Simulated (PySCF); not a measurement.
PySCF input for C3H5BO2, SMILES C=C1OCB1O, PBE/def2-TZVP. Coordinates come from a PBE0-D3(BJ)/def2-SVP optimisation. This is a generated structure with no PubChem entry under its InChIKey; it may be hypothetical. The values are those of a single conformer.

```python
import numpy as np
from pyscf import gto, scf, dft, lo
from pyscf.data import radii
from pyscf.prop.polarizability import rks as pol

mol = gto.M(
    atom='''
    C    -1.02358548   -1.83513623    0.00000000
    C    -0.22237269   -0.76489303    0.00000000
    O     1.16203168   -0.79352558    0.00000000
    C     1.36700082    0.64246453    0.00000000
    B    -0.22243746    0.79851630   -0.00000000
    O    -1.15452713    1.75817720   -0.00000000
    H    -2.10491739   -1.69218924   -0.00000000
    H    -0.62414229   -2.85286035    0.00000000
    H     1.92576554    0.96416728    0.89587839
    H     1.92576554    0.96416728   -0.89587839
    H    -0.79657642    2.65230892   -0.00000000
    ''',
    basis='def2-TZVP',
    charge=0,
    spin=0,
    symmetry=True,
    max_memory=1600,
    verbose=4,
)
mf = dft.RKS(mol, xc='pbe').density_fit(auxbasis='def2-universal-jkfit')
mf.grids.level = 3
mf.conv_tol = 1e-10
mf.max_cycle = 100
mf.kernel()
mf.analyze()

# [left out here: the lines that compute and print the populations, bond orders and multipoles]
```

Log of the run:

```
[...]
MO #174 (A' #117), energy= 3.88689977692864 occ= 0
MO #175 (A' #118), energy= 3.9349902645171 occ= 0
MO #176 (A' #119), energy= 4.0412516163213 occ= 0
MO #177 (A" #58), energy= 4.06729791239114 occ= 0
MO #178 (A' #120), energy= 4.11855651577349 occ= 0
MO #179 (A' #121), energy= 4.26473967487297 occ= 0
MO #180 (A" #59), energy= 4.32947316617989 occ= 0
MO #181 (A' #122), energy= 4.33136742661484 occ= 0
MO #182 (A' #123), energy= 4.55787398074598 occ= 0
MO #183 (A' #124), energy= 4.56915860903512 occ= 0
MO #184 (A' #125), energy= 4.69889147437942 occ= 0
MO #185 (A' #126), energy= 4.75192911757521 occ= 0
MO #186 (A' #127), energy= 4.8476344716243 occ= 0
MO #187 (A" #60), energy= 5.12219231817069 occ= 0
MO #188 (A' #128), energy= 5.2347021837186 occ= 0
MO #189 (A" #61), energy= 5.34656039352549 occ= 0
MO #190 (A" #62), energy= 5.38673838532978 occ= 0
MO #191 (A" #63), energy= 5.50541148211413 occ= 0
MO #192 (A' #129), energy= 5.51925051880357 occ= 0
MO #193 (A" #64), energy= 5.54678589974889 occ= 0
MO #194 (A' #130), energy= 5.59830321233846 occ= 0
MO #195 (A' #131), energy= 5.64549420268277 occ= 0
MO #196 (A" #65), energy= 5.69609616638126 occ= 0
MO #197 (A' #132), energy= 5.87618540086099 occ= 0
MO #198 (A' #133), energy= 6.0907199519418 occ= 0
MO #199 (A' #134), energy= 6.1316535284517 occ= 0
MO #200 (A' #135), energy= 6.18732939153708 occ= 0
MO #201 (A" #66), energy= 6.27139388098398 occ= 0
MO #202 (A' #136), energy= 6.52700221706113 occ= 0
MO #203 (A" #67), energy= 6.55824875117922 occ= 0
MO #204 (A" #68), energy= 6.61248286614318 occ= 0
MO #205 (A" #69), energy= 6.64407571453608 occ= 0
MO #206 (A' #137), energy= 6.67838157303155 occ= 0
MO #207 (A' #138), energy= 6.77447258270826 occ= 0
MO #208 (A' #139), energy= 7.01699103681387 occ= 0
MO #209 (A' #140), energy= 7.06903442988936 occ= 0
MO #210 (A' #141), energy= 7.12739296575326 occ= 0
MO #211 (A' #142), energy= 15.6363571778818 occ= 0
MO #212 (A' #143), energy= 22.0489578639156 occ= 0
MO #213 (A' #144), energy= 22.1151581375431 occ= 0
MO #214 (A' #145), energy= 22.8071038613044 occ= 0
MO #215 (A' #146), energy= 43.1616039354904 occ= 0
MO #216 (A' #147), energy= 43.7210537600806 occ= 0
 ** Mulliken pop on meta-lowdin orthogonal AOs  **
 ** Mulliken pop  **
pop of  0 C 1s            1.99985
pop of  0 C 2s            1.02330
pop of  0 C 3s            0.00379
pop of  0 C 4s            0.00082
pop of  0 C 5s            0.00008
pop of  0 C 2px           1.10378
pop of  0 C 2py           1.08807
pop of  0 C 2pz           1.06636
pop of  0 C 3px           0.00528
pop of  0 C 3py           0.00477
pop of  0 C 3pz           0.00589
pop of  0 C 4px           0.00070
pop of  0 C 4py           0.00111
pop of  0 C 4pz           0.00060
pop of  0 C 3dxy          0.00208
pop of  0 C 3dyz          0.00030
pop of  0 C 3dz^2         0.00199
pop of  0 C 3dxz          0.00009
pop of  0 C 3dx2-y2       0.00075
pop of  0 C 4dxy          0.00007
pop of  0 C 4dyz          0.00010
pop of  0 C 4dz^2         0.00004
pop of  0 C 4dxz          0.00013
pop of  0 C 4dx2-y2       0.00053
pop of  0 C 4f-3          0.00027
pop of  0 C 4f-2          0.00001
pop of  0 C 4f-1          0.00046
pop of  0 C 4f+0          0.00026
pop of  0 C 4f+1          0.00047
pop of  0 C 4f+2          0.00004
pop of  0 C 4f+3          0.00097
pop of  1 C 1s            1.99985
pop of  1 C 2s            0.96781
pop of  1 C 3s            0.00564
pop of  1 C 4s            0.00066
pop of  1 C 5s            0.00014
pop of  1 C 2px           0.79474
pop of  1 C 2py           1.12245
pop of  1 C 2pz           0.98432
pop of  1 C 3px           0.00652
pop of  1 C 3py           0.00394
pop of  1 C 3pz           0.00131
pop of  1 C 4px           0.00084
pop of  1 C 4py           0.00093
pop of  1 C 4pz           0.00032
pop of  1 C 3dxy          0.00217
pop of  1 C 3dyz          0.00018
pop of  1 C 3dz^2         0.00197
pop of  1 C 3dxz          0.00403
pop of  1 C 3dx2-y2       0.00141
pop of  1 C 4dxy          0.00041
pop of  1 C 4dyz          0.00017
pop of  1 C 4dz^2         0.00026
pop of  1 C 4dxz          0.00002
pop of  1 C 4dx2-y2       0.00079
pop of  1 C 4f-3          0.00046
pop of  1 C 4f-2          0.00015
pop of  1 C 4f-1          0.00068
pop of  1 C 4f+0          0.00048
pop of  1 C 4f+1          0.00064
pop of  1 C 4f+2          0.00004
pop of  1 C 4f+3          0.00072
pop of  2 O 1s            1.99993
pop of  2 O 2s            1.65594
pop of  2 O 3s            0.00432
pop of  2 O 4s            0.00047
pop of  2 O 5s            0.00003
pop of  2 O 2px           1.40895
pop of  2 O 2py           1.42790
pop of  2 O 2pz           1.79235
pop of  2 O 3px           0.00414
pop of  2 O 3py           0.00427
pop of  2 O 3pz           0.00423
pop of  2 O 4px           0.00011
pop of  2 O 4py           0.00014
pop of  2 O 4pz           0.00023
pop of  2 O 3dxy          0.00154
pop of  2 O 3dyz          0.00132
pop of  2 O 3dz^2         0.00265
pop of  2 O 3dxz          0.00149
pop of  2 O 3dx2-y2       0.00368
pop of  2 O 4dxy          0.00011
pop of  2 O 4dyz          0.00010
pop of  2 O 4dz^2         0.00033
pop of  2 O 4dxz          0.00007
pop of  2 O 4dx2-y2       0.00011
pop of  2 O 4f-3          0.00004
pop of  2 O 4f-2          0.00000
pop of  2 O 4f-1          0.00013
pop of  2 O 4f+0          0.00012
pop of  2 O 4f+1          0.00015
pop of  2 O 4f+2          0.00000
pop of  2 O 4f+3          0.00011
pop of  3 C 1s            1.99985
pop of  3 C 2s            1.03133
pop of  3 C 3s            0.00348
pop of  3 C 4s            0.00114
pop of  3 C 5s            0.00008
pop of  3 C 2px           1.19311
pop of  3 C 2py           0.76998
pop of  3 C 2pz           1.13009
pop of  3 C 3px           0.00265
pop of  3 C 3py           0.00477
pop of  3 C 3pz           0.00299
pop of  3 C 4px           0.00045
pop of  3 C 4py           0.00029
pop of  3 C 4pz           0.00051
pop of  3 C 3dxy          0.00184
pop of  3 C 3dyz          0.00337
pop of  3 C 3dz^2         0.00183
pop of  3 C 3dxz          0.00045
pop of  3 C 3dx2-y2       0.00180
pop of  3 C 4dxy          0.00025
pop of  3 C 4dyz          0.00005
pop of  3 C 4dz^2         0.00031
pop of  3 C 4dxz          0.00036
pop of  3 C 4dx2-y2       0.00034
pop of  3 C 4f-3          0.00033
pop of  3 C 4f-2          0.00024
pop of  3 C 4f-1          0.00043
pop of  3 C 4f+0          0.00004
pop of  3 C 4f+1          0.00091
pop of  3 C 4f+2          0.00006
pop of  3 C 4f+3          0.00012
pop of  4 B 1s            1.99957
pop of  4 B 2s            0.77495
pop of  4 B 3s            0.00622
pop of  4 B 4s            0.00054
pop of  4 B 5s            0.00112
pop of  4 B 2px           0.74806
pop of  4 B 2py           0.76413
pop of  4 B 2pz           0.41653
pop of  4 B 3px           0.01229
pop of  4 B 3py           0.00728
pop of  4 B 3pz           0.00253
pop of  4 B 4px           0.00122
pop of  4 B 4py           0.00191
pop of  4 B 4pz           0.00036
pop of  4 B 3dxy          0.00127
pop of  4 B 3dyz          0.00197
pop of  4 B 3dz^2         0.00097
pop of  4 B 3dxz          0.00036
pop of  4 B 3dx2-y2       0.00246
pop of  4 B 4dxy          0.00092
pop of  4 B 4dyz          0.00006
pop of  4 B 4dz^2         0.00019
pop of  4 B 4dxz          0.00047
pop of  4 B 4dx2-y2       0.00061
pop of  4 B 4f-3          0.00052
pop of  4 B 4f-2          0.00059
pop of  4 B 4f-1          0.00111
pop of  4 B 4f+0          0.00039
pop of  4 B 4f+1          0.00067
pop of  4 B 4f+2          0.00016
pop of  4 B 4f+3          0.00061
pop of  5 O 1s            1.99993
pop of  5 O 2s            1.55717
pop of  5 O 3s            0.00316
pop of  5 O 4s            0.00098
pop of  5 O 5s            0.00003
pop of  5 O 2px           1.75237
pop of  5 O 2py           1.38625
pop of  5 O 2pz           1.71026
pop of  5 O 3px           0.00312
pop of  5 O 3py           0.00627
pop of  5 O 3pz           0.00068
pop of  5 O 4px           0.00036
pop of  5 O 4py           0.00021
pop of  5 O 4pz           0.00013
pop of  5 O 3dxy          0.00427
pop of  5 O 3dyz          0.00005
pop of  5 O 3dz^2         0.00309
pop of  5 O 3dxz          0.00203
pop of  5 O 3dx2-y2       0.00153
pop of  5 O 4dxy          0.00029
pop of  5 O 4dyz          0.00001
pop of  5 O 4dz^2         0.00036
pop of  5 O 4dxz          0.00010
pop of  5 O 4dx2-y2       0.00007
pop of  5 O 4f-3          0.00023
pop of  5 O 4f-2          0.00001
pop of  5 O 4f-1          0.00027
pop of  5 O 4f+0          0.00013
pop of  5 O 4f+1          0.00018
pop of  5 O 4f+2          0.00003
pop of  5 O 4f+3          0.00048
pop of  6 H 1s            0.85470
pop of  6 H 2s            0.00471
pop of  6 H 3s            0.00264
pop of  6 H 2px           0.00069
pop of  6 H 2py           0.00004
pop of  6 H 2pz           0.00039
pop of  7 H 1s            0.86115
pop of  7 H 2s            0.00541
pop of  7 H 3s            0.00271
pop of  7 H 2px           0.00012
pop of  7 H 2py           0.00059
pop of  7 H 2pz           0.00029
pop of  8 H 1s            0.86938
pop of  8 H 2s            0.00450
pop of  8 H 3s            0.00260
pop of  8 H 2px           0.00035
pop of  8 H 2py           0.00017
pop of  8 H 2pz           0.00051
pop of  9 H 1s            0.86938
pop of  9 H 2s            0.00450
pop of  9 H 3s            0.00260
pop of  9 H 2px           0.00035
pop of  9 H 2py           0.00017
pop of  9 H 2pz           0.00051
pop of  10 H 1s           0.62472
pop of  10 H 2s           0.00766
pop of  10 H 3s           0.00648
pop of  10 H 2px          0.00114
pop of  10 H 2py          0.00067
pop of  10 H 2pz          0.00140
 [note: PySCF takes these on meta-Lowdin orbitals]
 ** Mulliken atomic charges  **
charge of    0C =     -0.31294
charge of    1C =      0.09594
charge of    2O =     -0.31498
charge of    3C =     -0.15342
charge of    4B =      0.24998
charge of    5O =     -0.43405
charge of    6H =      0.13684
charge of    7H =      0.12973
charge of    8H =      0.12248
charge of    9H =      0.12248
charge of   10H =      0.35793
Dipole moment(X, Y, Z, Debye):  0.29263,  2.81071,  0.00000
Mulliken charges [-0.3319  0.1401 -0.1988 -0.1497  0.0613 -0.3091  0.1336  0.1143  0.1092
  0.1092  0.3217] spin [0. 0. 0. 0. 0. 0. 0. 0. 0. 0. 0.]
lowdin charges [-0.1929 -0.2264  0.2801 -0.2241 -0.6454  0.2565  0.1365  0.1282  0.1367
  0.1367  0.214 ] spin [0. 0. 0. 0. 0. 0. 0. 0. 0. 0. 0.]
meta_lowdin charges [-0.3129  0.0959 -0.315  -0.1534  0.25   -0.434   0.1368  0.1297  0.1225
  0.1225  0.3579] spin [0. 0. 0. 0. 0. 0. 0. 0. 0. 0. 0.]
IAO charges [-0.3657  0.0669 -0.3291 -0.2416  0.3275 -0.4651  0.1654  0.1593  0.1526
  0.1526  0.3771] spin [0. 0. 0. 0. 0. 0. 0. 0. 0. 0. 0.]
bond order C1-C2: Mayer 1.772, Wiberg (Lowdin) 2.016
bond order C1-O3: Mayer 0.079, Wiberg (Lowdin) 0.228
bond order C2-O3: Mayer 1.086, Wiberg (Lowdin) 1.469
bond order C2-C4: Mayer -0.014, Wiberg (Lowdin) 0.338
bond order O3-C4: Mayer 0.969, Wiberg (Lowdin) 1.314
bond order C1-B5: Mayer 0.086, Wiberg (Lowdin) 0.269
bond order C2-B5: Mayer 1.044, Wiberg (Lowdin) 1.099
bond order O3-B5: Mayer 0.020, Wiberg (Lowdin) 0.331
bond order C4-B5: Mayer 0.993, Wiberg (Lowdin) 1.158
bond order B5-O6: Mayer 1.463, Wiberg (Lowdin) 2.089
bond order C1-H7: Mayer 0.955, Wiberg (Lowdin) 0.877
bond order C2-H7: Mayer 0.001, Wiberg (Lowdin) 0.126
bond order C1-H8: Mayer 0.932, Wiberg (Lowdin) 0.884
bond order C2-H8: Mayer 0.017, Wiberg (Lowdin) 0.122
bond order C4-H9: Mayer 0.927, Wiberg (Lowdin) 0.862
bond order C4-H10: Mayer 0.927, Wiberg (Lowdin) 0.862
bond order B5-H11: Mayer 0.025, Wiberg (Lowdin) 0.154
bond order O6-H11: Mayer 0.868, Wiberg (Lowdin) 0.934
dipole / D [0.2926 2.8107 0.    ] traceless quadrupole (Buckingham) / D A [[-4.7816  4.4324 -0.    ]
 [ 4.4324  8.2532 -0.    ]
 [-0.     -0.     -3.4716]]
ESP charges [-0.7731  0.3812 -0.2516 -0.2895  0.2849 -0.5553  0.2536  0.2626  0.1324
  0.1324  0.4224]
Isotropic polarizability 58.9106214584
Polarizability anisotropy 30.2626363133
```

Self-consistency was reached. The polarizabilities are in bohr³. The printed anisotropy uses only the diagonal elements of the tensor (62.62, 74.23, 39.88) and leaves out the xy element, 11.44 in this frame, so it is lower than the true, rotationally invariant anisotropy.

Cost: roughly 2.6 core-minutes.
